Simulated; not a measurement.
One change: `[CH3][SnH]([OH])[OH]` becomes `[CH3][SnH]([OH])[AlH2]`.

PBE0-D4/def2-TZVP geometries, multiplicity 1. Each molecule was computed in one conformer, which needn't be the lowest.

Elements past krypton have def2 core potentials.

```json
{"property": "size of the dipole moment (B3LYP/def2-TZVPP) / D", "`[CH3][SnH]([OH])[OH]`": "1.17"}
{"property": "HOMO energy (ωB97M-V/def2-TZVPP) / eV", "`[CH3][SnH]([OH])[OH]`": "-10.56"}
{"property": "LUMO energy (PBE/def2-TZVPP) / eV", "`[CH3][SnH]([OH])[OH]`": "-1.11"}
{"property": "HOMO–LUMO gap (PBE0/def2-TZVPP) / eV", "`[CH3][SnH]([OH])[OH]`": "8.05"}
{"property": "LUMO energy (PBE0/def2-TZVPP) / eV", "`[CH3][SnH]([OH])[OH]`": "-0.16"}
{"property": "size of the dipole moment (ωB97M-V/def2-TZVPP) / D", "`[CH3][SnH]([OH])[OH]`": "1.17"}
```

Task: Give the same properties after the change, and the shifts. (An estimate is asked.)

Result: the program gave:
| property | `[CH3][SnH]([OH])[AlH2]` | shift |
| --- | --- | --- |
| size of the dipole moment (B3LYP/def2-TZVPP) / D | 1.76 | 0.59 |
| HOMO energy (ωB97M-V/def2-TZVPP) / eV | -9.00 | 1.56 |
| LUMO energy (PBE/def2-TZVPP) / eV | -3.01 | -1.90 |
| HOMO–LUMO gap (PBE0/def2-TZVPP) / eV | 4.72 | -3.33 |
| LUMO energy (PBE0/def2-TZVPP) / eV | -2.29 | -2.13 |
| size of the dipole moment (ωB97M-V/def2-TZVPP) / D | 1.87 | 0.70 |

With PBE0 the HOMO rises by 1.21 eV and the LUMO falls by 2.13 eV, so the gap narrows by about 3.34 eV. PBE moves the HOMO by 0.77 eV and ωB97M-V by 1.56 eV. Dipoles are sizes alone; their direction can turn.

B3LYP here is the variant with VWN-RPA as its local correlation; programs differ in this.

Positive LUMOs are unbound, so they and the gaps depend on the basis.

Wall times of runs on species here (10 to 11 atoms): PBE0-D4/def2-TZVPP single point (2 runs), 2.2 to 3.4 s each; B97M-V/def2-TZVPP single point, 7.5 s; wB97M-V/def2-TZVPP single point (2 runs), 8.5 to 13 s each; PBE0-D4/def2-TZVP vibrational analysis, 1.7 min; PBE0-D4/def2-TZVP relaxation (2 runs), 83 s to 3.6 min each. They ran on 4 threads of Arm Neoverse V1 (where recorded). Some hosts were shared with other jobs. The program was a development build.
